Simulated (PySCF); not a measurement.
Species: (Me)2Al-NH-SiH3, C2H10AlNSi.
Z-matrix (Å and degrees, PBE0-D3(BJ)/def2-SVP geometry), rows numbered from 1:
```
Al
C   1  1.9578
C   1  1.9542  2  124.52
N   1  1.8019  2  116.24  3  -179.01
Si  4  1.7364  1  131.12  2   177.93
H   2  1.1015  1  112.66  3     0.58
H   2  1.1035  1  111.36  3   121.34
H   2  1.1037  1  111.39  3  -120.01
H   3  1.1019  1  111.78  2    27.21
H   3  1.1043  1  110.50  2   -91.43
H   3  1.1014  1  112.77  2   149.23
H   4  1.0191  1  115.20  2     0.15
H   5  1.5001  4  112.96  1  -114.69
H   5  1.4941  4  108.07  1     4.90
H   5  1.4993  4  112.48  1   124.63
```

The calculation used PBE0-D3(BJ)/def2-SVP geometry optimisation, gas phase (PySCF).

Take the most abundant isotopes and a rigid rotor. 

(1) Give the principal moments of inertia and the rotational constants in GHz.

(2) Classify the top.

(3) What does the inertial defect say?

(4) Give the coordinates in the principal-axis frame, origin at the centre of mass.

(5) Which types of transition are allowed, and where do some lines up to J = 4 fall?

## Answers

(1) Ia = 107.90, Ib = 322.88, Ic = 418.64 u·Å²; 505379 MHz·u·Å²/I gives 4684, 1565 and 1207 MHz, that is A = 4.6838, B = 1.5652, C = 1.2072 GHz.

(2) An asymmetric top; Ray's κ = -0.794.

(3) Not planar: Δ = Ic − Ia − Ib = -12.14 u·Å². For a rigid frame Δ = −2 Σ m c², so Σ m c² = 6.07 u·Å² lies off the ab plane: 6.06 from hydrogen and 0.01 from heavier atoms. The atom farthest from that plane is 1.26 Å away.

(4) The sense of each axis is arbitrary; atoms in the order of the calculation.
```tsv
atom	mass (u)	a (Å)	b (Å)	c (Å)
Al1	26.982	0.967	-0.035	0.011
C2	12.000	2.509	1.171	-0.015
C3	12.000	1.086	-1.985	0.000
N4	14.003	-0.656	0.748	0.018
Si5	27.977	-2.253	0.066	-0.007
H6	1.008	3.469	0.632	-0.047
H7	1.008	2.479	1.844	-0.889
H8	1.008	2.528	1.820	0.878
H9	1.008	2.029	-2.340	0.447
H10	1.008	1.063	-2.368	-1.036
H11	1.008	0.252	-2.466	0.534
H12	1.008	-0.647	1.767	0.007
H13	1.008	-3.010	0.395	-1.260
H14	1.008	-2.123	-1.420	0.080
H15	1.008	-3.096	0.538	1.138
```

(5) The dipole components are |μa| = 0.94 D, |μb| = 0.68 D, |μc| = 0.02 D. The squared components, which scale the intensities, stand as 1.00 : 0.51 : 0.00 (a : b : c). Some lines, for components of 0.1 D or more:

```csv
type,branch,"J(Ka,Kc)",MHz,lower level (cm⁻¹)
a,Q,"3(1,2) ← 3(1,3)",2147,0.628
a,Q,"4(1,3) ← 4(1,4)",3570,0.973
b,Q,"2(1,1) ← 2(0,2)",3864,0.276
a,R,"3(1,3) ← 2(1,2)",7763,0.370
a,R,"3(0,3) ← 2(0,2)",8202,0.276
b,R,"2(1,2) ← 1(0,1)",8305,0.092
a,R,"4(1,4) ← 3(1,3)",10320,0.628
b,R,"3(1,3) ← 2(0,2)",10552,0.276
a,R,"4(3,2) ← 3(3,1)",11144,1.545
a,R,"4(2,2) ← 3(2,1)",11347,1.000
a,R,"4(1,3) ← 3(1,2)",11743,0.700
b,R,"2(2,1) ← 1(1,0)",15259,0.208
b,R,"2(2,0) ← 1(1,1)",15646,0.197
b,R,"4(2,2) ← 3(1,3)",22475,0.628
b,R,"3(3,0) ← 2(2,1)",24824,0.717
b,R,"4(4,0) ← 3(3,1)",34178,1.545
```

No PBE0-D3(BJ)/def2-SVP frequencies stand behind this structure, so it isn't proved a minimum. Zero-point vibration and centrifugal distortion are left out. A rigid rotor knows nothing of internal rotation, which can split or shift real lines. Quadrupole hyperfine structure (14N, 27Al) is left out.

The run took 34 s of wall time on Intel Xeon 6975P-C, one thread, shared host with 192 logical CPUs at a one-minute load of 33, and the process peaked at 0.46 GiB of memory. These figures are those of the optimisation.
